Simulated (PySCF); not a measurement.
Several orderings of computed values.

Each SMILES stands for a single optimised conformer of the isolated species, non-relativistic unless stated. Electronic properties by PySCF.

The conformers computed, where there is a choice (atom-mapped SMILES and torsion angles):
- `[CH2:1]=[CH:2][Si@@H:3]([SiH2:4][O:5][SiH3:6])[CH:7]1[CH2:8][CH2:9]1`: C1–C2–Si3–Si4 98°, C2–Si3–Si4–O5 -172°, Si3–Si4–O5–Si6 41°, C2–Si3–C7–C8 -154°
- `[CH2:1]=[C:2]([CH3:3])/[C:4](=[CH:5]/[SiH3:6])[SiH2:7][O:8][SiH3:9]`: C1–C2–C4–C5 -65°, C2–C4–Si7–O8 -111°, C4–Si7–O8–Si9 9°
- `[SiH3:1][C@H:2]([O:3][SiH2:4][SH:5])[c:6]1[cH:7][cH:8][cH:9][o:10]1`: Si1–C2–O3–Si4 172°, C2–O3–Si4–S5 178°, Si1–C2–C6–C7 82°, H–S5–Si4–O3 0°
- `[F:1][CH2:2][C@H:3]([SiH2:4][CH2:5][SiH3:6])[CH:7]([Cl:8])[Cl:9]`: F1–C2–C3–Si4 -49°, C2–C3–Si4–C5 87°, C3–Si4–C5–Si6 178°, C2–C3–C7–Cl8 67°
- `[CH:1]#[C:2][C@H:3]1[SiH2:4][C@@H:5]([S:6]([CH3:7])(=[O:8])=[O:9])[SiH2:10]1`: Si4–C5–S6–C7 -80°
- `[CH2:1][CH2:2][C:3]([F:4])([F:5])[C:6]([F:7])([F:8])[F:9]`: C1–C2–C3–F4 179°, C2–C3–C6–F7 -71°
- `[CH2:1]=[CH:2][CH2:3][SiH2:4]/[C:5]([CH2:6][F:7])=[C:8](/[CH3:9])[F:10]`: C1–C2–C3–Si4 107°, C2–C3–Si4–C5 57°, C3–Si4–C5–C6 -113°, Si4–C5–C6–F7 169°
- `[CH:1]#[C:2][CH2:3][C@@H:4]([CH3:5])[Si@H:6]([SiH3:7])[O:8][SiH3:9]`: C2–C3–C4–C5 175°, C3–C4–Si6–Si7 -65°, C4–Si6–O8–Si9 46°
- `[F:1][CH2:2][O:3][C@@H:4]1[CH2:5][C@@H:6]([Cl:7])[C@@H:8]1[F:9]`: F1–C2–O3–C4 69°, C2–O3–C4–C5 -178°
- `[SiH3:1][O:2][SiH2:3]/[CH:4]=[CH:5]/[SiH2:6][CH:7]1[CH2:8][CH2:9]1`: Si1–O2–Si3–C4 65°, O2–Si3–C4–C5 9°, C4–C5–Si6–C7 20°, C5–Si6–C7–C8 -152°

The conformers of `CCO[C@@]1(F)CC[C@@H](F)C1`, `C[C@@]1(F)C[C@H](F)CCCO1`, `O[Si@@H](Cc1ccco1)[SiH2]S` and `C#C[C@@]1([S@](C)=O)C[SiH2]O[SiH2]1` aren't listed.

Question: Rank by smallest rotational constant, highest first (GFN2-xTB).
A. `C#C[C@H]1[SiH2][C@@H](S(C)(=O)=O)[SiH2]1`
B. `C=C(C)/C([SiH2]O[SiH3])=C/[SiH3]`
C. `[SiH3][C@H](O[SiH2]S)c1ccco1`
D. `[CH2]CC(F)(F)C(F)(F)F` [radical]
E. `C=C[Si@@H]([SiH2]O[SiH3])C1CC1`
F. `FC[C@H]([SiH2]C[SiH3])C(Cl)Cl`

Answer: D (1.343 GHz), A (0.607 GHz), B (0.544 GHz), E (0.470 GHz), C (0.402 GHz), F (0.343 GHz).

Question: Rank by dipole moment, lowest first (PBE0/pcSseg-1 at GFN2-xTB geometries).
A. `FC[C@H]([SiH2]C[SiH3])C(Cl)Cl`
B. `C([C@H]1[SiH2][C@H]([SiH2]1)S(C)(=O)=O)#C`
C. `C=C[Si@@H]([SiH2]O[SiH3])C1CC1`
D. `[SiH2](S)O[C@@H]([SiH3])c1occc1`
E. `C=CC[SiH2]/C(CF)=C(/C)F`
F. `C=C(C)/C(=C/[SiH3])[SiH2]O[SiH3]`

Answer: E (0.42 D), C (0.73 D), F (1.04 D), A (1.50 D), D (2.53 D), B (4.34 D).

Question: Rank by HOMO–LUMO gap, highest first (PBE0/pcSseg-1 at GFN2-xTB geometries).
A. `FC[C@H]([SiH2]C[SiH3])C(Cl)Cl`
B. `C(F)/C(=C(/F)C)[SiH2]CC=C`
C. `[SiH3]O[SiH2]/C=C/[SiH2]C1CC1`
D. `O[Si@@H](Cc1ccco1)[SiH2]S`
E. `C[C@@]1(F)C[C@H](F)CCCO1`
F. `FCO[C@@H]1C[C@@H](Cl)[C@@H]1F`
G. `C#CC[C@@H](C)[Si@H]([SiH3])O[SiH3]`
H. `CCO[C@@]1(F)CC[C@@H](F)C1`

Answer: E (9.58 eV), H (9.44 eV), F (8.47 eV), A (8.27 eV), G (7.29 eV), C (7.05 eV), B (6.80 eV), D (6.03 eV).

Q: Give the two extremes of that set in kcal/mol.

A: `O[Si@@H](Cc1ccco1)[SiH2]S`: 139 kcal/mol; `C[C@@]1(F)C[C@H](F)CCCO1`: 221 kcal/mol.

Question: Rank by HOMO energy, lowest first (PBE0/pcSseg-1 at GFN2-xTB geometries).
A. `C#C[C@@]1([S@](C)=O)C[SiH2]O[SiH2]1`
B. `C[C@@]1(F)C[C@H](F)CCCO1`
C. `CCO[C@@]1(F)CC[C@@H](F)C1`
D. `C(#C)C[C@@H](C)[Si@H]([SiH3])O[SiH3]`

Answer: B (-8.21 eV), C (-8.00 eV), D (-7.63 eV), A (-6.77 eV).

Cost: 14 timed runs behind this (inputs of 13 to 23 atoms) took 43 s to 2.4 min of wall time each (median 1.8 min), on one thread of various Arm Neoverse and Intel Xeon processors. The hosts were shared with other jobs, which can slow a run.
